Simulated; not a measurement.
Species: Gd V. Configuration: [Xe] 4f6. Calculated with a radial shooting solver on a logarithmic mesh with Libxc functionals: scalar-relativistic Kohn-Sham, XLYP, spin-unpolarised, spherical densities, finite nucleus; Fermi nuclear charge, rms radius 5.1569 fm.

Local quantities along the radius. ELF = 1/(1 + alpha^2) is the electron localisation function; alpha = (tau - tau_W)/tau_unif compares the Pauli kinetic energy density with that of the uniform gas. tau is taken from the large components.

```
   r/bohr * ELF (the largest magnitude, 0.999, reaches the edge; | marks zero)
 0.001641 |                                                      *
 0.002206 |                                                      *
 0.002966 |                                                      *
 0.003987 |                                                      *
 0.005361 |                                                      *
 0.007208 |                                                      *
  0.00969 |                                                     *
  0.01303 |                                                    *
  0.01752 |                                             *
  0.02355 |                           *
  0.03166 |                 *
  0.04257 |                        *
  0.05723 |                                      *
  0.07695 |                                      *
   0.1035 |                      *
   0.1391 |                     *
    0.187 |                                      *
   0.2514 |                                    *
    0.338 |            *
   0.4545 |                              *
    0.611 |                                      *
   0.8215 |                     *
    1.104 |                    *
    1.485 |                                    *
    1.996 |                                *
    2.684 |        *
    3.609 *
    4.852 *
```

On this mesh the ELF has minima near r = 0.032, 0.12, 0.34, 0.96 bohr, which separate the shells, and maxima near 0.067 (0.74), 0.22 (0.74), 0.53 (0.72), 1.7 (0.69).

The run behind this took 0.22 s of wall time on one thread (processor not recorded).
